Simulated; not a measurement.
Values are calculated unless marked as measured or tabulated.
Question: No, 102 electrons, occupied as [Rn] 5f14 7s2. Code: a radial shooting solver on a logarithmic mesh with Libxc functionals. Model: scalar-relativistic Kohn-Sham, LDA (Slater exchange, VWN5 correlation), spin-polarised, spherical densities, finite nucleus; Fermi nuclear charge, rms radius 5.9 fm (estimated from 0.836 A^(1/3) + 0.57 fm). Some entries of the table are withheld. Estimate them.

orbital,occ.,eigenvalue (hartree),r(max) (bohr)
1s,2,-5506.174,0.006640
2s,2,-1072.813,0.04087
2p,6,-854.4753,0.03613
3s,2,-279.3567,0.1167
3p,6,(1),0.1222
3d,10,-176.6831,(2)
4s,2,-75.10817,0.2586
4p,6,-55.84663,0.2817
4d,10,-39.30060,(3)
4f,14,-22.77020,0.2419
5s,2,-17.35369,0.5233
5p,6,-11.11343,0.5882
5d,10,-5.38717,0.6544
6s,2,-2.35085,(4)
6p,6,-0.95194,1.351
5f,14,-0.22042,0.7853
7s,2,-0.15913,3.075
7p,0,-0.03114,(5)
6d,0,-0.01566,(6)

Answer: 
(1) 3p eigenvalue (hartree): -220.1302
(2) 3d r(max) (bohr): 0.1004
(3) 4d r(max) (bohr): 0.2841
(4) 6s r(max) (bohr): 1.095
(5) 7p r(max) (bohr): 4.956
(6) 6d r(max) (bohr): 2.460

Timing: the calculation behind this took 0.4 s of wall time on one thread (processor not recorded).
